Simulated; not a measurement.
Series InCl2X: PBE0-D4/def2-TZVPD single points on relaxed structures, gas phase. Core potentials for I, In, no spin–orbit coupling. Binding counts from free atoms in the multiplicity of their measured ground term, without zero-point energy. The structures are stationary points that may keep the symmetry of their start. Remarks come from the PBE and PBE0 runs and from stability tests at other levels; not every state was tested. A HOMO above zero means that the electron is unbound at that level and held by the basis, or that self-interaction error raises the level; the energy of removing that electron tells which. HOMO above LUMO (over both spins in singlets and doublets, within one spin in higher multiplets; at PBE or PBE0), or a gap under 0.15 eV within one spin, warns that the state may not be the lowest or that an electron is smeared out.

| species | atoms | state | geometry | HOMO (eV) | LUMO (eV) | gap (eV) | vertical EA (eV) | binding per atom (eV) | point group (within 0.1 Å) | remarks |
| --- | --- | --- | --- | --- | --- | --- | --- | --- | --- | --- |
| InCl2F | 4 | singlet | r2SCAN-D4/def2-SVP | -9.64 | -3.32 | 6.32 | 1.53 | 2.74 | C2v | HOMO above zero (-1 doublet) |
| InCl2H (InHCl2) | 4 | singlet | r2SCAN-D4/def2-TZVP | -8.96 | -2.01 | 6.95 | 0.49 | 2.37 | C2v | HOMO above zero (-1 doublet), gap within one spin near zero at PBE or PBE0 (-1 doublet) |
| InCl2I (InICl2) | 4 | singlet | PBE0-D4/def2-SVP | -8.34 | -3.16 | 5.17 | 1.56 | 2.37 | C2v | HOMO above zero (-1 doublet) |
| InCl2(OH) (InCl2OH) | 5 | singlet | PBE0-D4/def2-SVP | -9.30 | -2.84 | 6.46 | 1.17 | 2.92 | Cs | HOMO above zero (-1 doublet) |
| InCl2(NH2) (InNCl2H2) | 6 | singlet | PBE0-D4/def2-SVP | -8.17 | -2.36 | 5.81 | 0.80 | 2.91 | Cs | HOMO above zero (-1 doublet) |
| InCl2(vinyl) (C2H3Cl2In) | 8 | singlet | r2SCAN-D4/def2-SVP | -8.58 | -2.04 | 6.54 | 0.54 | 3.64 | Cs | HOMO above zero (-1 doublet), gap within one spin near zero at PBE or PBE0 (-1 doublet), HOMO above LUMO (-1 doublet) |
| InCl2(nPr) (C3H7Cl2In) | 13 | singlet | r2SCAN-D4/def2-SVP | -8.17 | -1.87 | 6.30 | 0.48 | 3.72 | – | HOMO above zero (-1 doublet) |

Question: Estimate the rows for InCl2Br (InBrCl2) (singlet, r2SCAN-D4/def2-SVP geometry); InCl2(CN) (InCNCl2) (singlet, PBE0-D4/def2-SVP geometry); InCl2(OiPr) (C3H7Cl2InO) (singlet, PBE0-D4/def2-SVP geometry).

Answer: 
```
                 species  atoms    state            geometry  HOMO (eV)  LUMO (eV)  gap (eV)  vertical EA (eV)  binding per atom (eV)  point group (within 0.1 Å)                                                                                                                remarks
       InCl2Br (InBrCl2)      4  singlet  r2SCAN-D4/def2-SVP      -9.01      -3.22      5.79              1.55                   2.48                         C2v                                                                                           HOMO above zero (-1 doublet)
     InCl2(CN) (InCNCl2)      5  singlet    PBE0-D4/def2-SVP      -9.67      -2.87      6.80              1.18                   3.67                           –  HOMO above zero (-1 doublet), gap within one spin near zero at PBE or PBE0 (-1 doublet), HOMO above LUMO (-1 doublet)
InCl2(OiPr) (C3H7Cl2InO)     14  singlet    PBE0-D4/def2-SVP      -8.17      -2.67      5.49              1.11                   3.78                           –                                                                                           HOMO above zero (-1 doublet)
```

The gap (eV) runs from 5.17 (InCl2I) to 6.95 (InCl2H). The vertical EA (eV) runs from 0.48 (InCl2(nPr)) to 1.56 (InCl2I).

Wall times, where recorded: PBE0-D4/def2-TZVP single point (10 runs, 4 to 14 atoms), 0.95 to 18 s each on 2 to 4 threads, plus one NVIDIA H100 GPU for one of the runs; r2SCAN-D4/def2-TZVP relaxation (4 atoms), 3.9 s on 4 threads; PBE0-D4/def2-TZVPD single point (20 runs, 4 to 14 atoms), 1.6 to 33 s each on 2 to 4 threads, plus one NVIDIA H100 GPU for 4 of the runs; PBE0-D4/def2-SVP relaxation (5 runs, 4 to 14 atoms), 4.8 to 56 s each on 2 to 4 threads; r2SCAN-D4/def2-SVP relaxation (4 runs, 4 to 13 atoms), 7.5 to 43 s each on 2 to 4 threads. They ran on 2 to 4 threads of various AMD EPYC, Arm Neoverse and Intel Xeon processors, plus one NVIDIA H100 GPU for 5 of the runs. Launch command of the longest: `dft run in.yaml --threads 2 --pin off --events-out ev --progress --plain --max-ram 32768MiB --backend cpu`. The times give a sense of scale, and aren't a controlled comparison. The hosts and some GPUs were shared, and the program was a development build.
